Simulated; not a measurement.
Reading a saddle point

A first-order saddle point of BNH3BrF2, closed shell, PBE0-D4/def2-TZVP, with one imaginary mode of 638i cm⁻¹:

B1  (-0.704, -0.332, -0.400)
N2  (0.681, 0.242, -0.338)
F3  (-0.830, -1.633, -0.449)
F4  (-1.694, 0.476, -0.679)
H5  (0.625, 0.351, 0.866)
Br6  (-0.297, 0.137, 2.375)
H7  (0.793, 1.152, -0.772)
H8  (1.426, -0.393, -0.603)
(Å)

Basis: def2-TZVPP and def2-QZVPP; cores frozen in the correlated methods. Filled d shells of the heavier atoms are correlated. The def2 sets are not built for correlating such inner shells, so the correlated values are less sure here. Extrapolation: Hartree–Fock as exp(−7.88 √X), correlation as X^−2.97.

Which contacts change along the imaginary mode, and what lies on either side? (A judgement: the text doesn't fix the answer.)

Computed: The step is BNH₂F₂ ([NH2][B]([F])[F]) + HBr → BBrF₂ ([F][B]([F])[Br]) + NH₃ (still joined by a long B–N bond), with the molecules in contact on both sides. Shortening one way: B1–Br6, N2–H5; lengthening the same way: B1–N2, H5–Br6.
```tsv
pair	one side (Å)	saddle (Å)	other side (Å)
B1–Br6	4.10	2.84	2.03
N2–H5	2.07	1.21	1.02
B1–N2	1.41	1.50	1.64
H5–Br6	1.44	1.78	3.00
```

Which side is lower, and how far does the saddle lie above each? (To be estimated.)

The calculation gives: The side with B1–Br6, N2–H5 short is lower by 0.499 eV; the saddle lies 1.112 eV above it and 0.613 eV above the other (CCSD(T) at an estimated basis limit (MP2 extrapolated from triple and quadruple zeta, plus CCSD(T) − MP2 in triple zeta); electronic energies).

T1 diagnostic: at most 0.011.

Labels in which every atom is bracketed show which atoms are joined, not bond orders.

For scale, one of the runs: CCSD(T)/def2-TZVPP, 214 basis functions, launched by `dft run in.yaml --threads 8 --pin off --events-out ev --progress --plain --max-ram 19148MiB`. Hardware: 8 CPU threads of an AMD EPYC 9R45, shared host. Wall time 26 s; peak host memory 3.6 GiB.
